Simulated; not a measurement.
`[CH3][Al]([Cl])[Br]` + `C=CCN` → `[CH3][Al]([NH2])[Br]` + `C=CCCl`  (formal exchange of groups at the Al–Cl bond)

Computed with an electronic-structure code on PBE0-D4/def2-TZVP structures; ΔE is electronic, products minus reactants. CBS: MP2 limit from def2 TZ/QZ plus the TZ coupled-cluster correction, frozen cores. Functionals use def2-TZVPP. For Br outer-core shells are correlated without core-valence functions, which leaves a few kJ/mol of doubt a bond. Scalar relativity is left out up to krypton. Each species was taken in one conformer, which may not be the lowest.

| level | ΔE (kcal/mol) |
| --- | --- |
| PBE-QIDH | 12.2 |
| MP2/CBS(def2) | 11.1 |

What does CCSD(T)/CBS give? (Estimate.)

The calculation gave: +11.3 kcal/mol. The listed levels differ from it by 0.9, -0.2 kcal/mol.

Largest T1 diagnostic among the species: 0.010.

From PBE to PBE0 (25 % exact exchange), in def2-TZVPP and without D4, ΔE moves by +1.1 kcal/mol. At CCSD(T), def2-SVP lies +4.5 kcal/mol from the extrapolated value and def2-TZVPP −0.0 kcal/mol.

CCSD(T)/CBS has its own doubt, a few kJ/mol and more with outer-core shells, so smaller differences from it don't rank the levels.

Wall-clock times of runs on species here (7 to 11 atoms): PBE0-D4/def2-TZVPP single point (4 runs), 1.4 to 6.5 s each; PBE0-D4/def2-TZVP vibrational analysis (4 runs), 62 s to 3.4 min each. They ran on 2 to 4 threads of Arm Neoverse V1 (where recorded). Some hosts were shared with other jobs. The program was a development build.
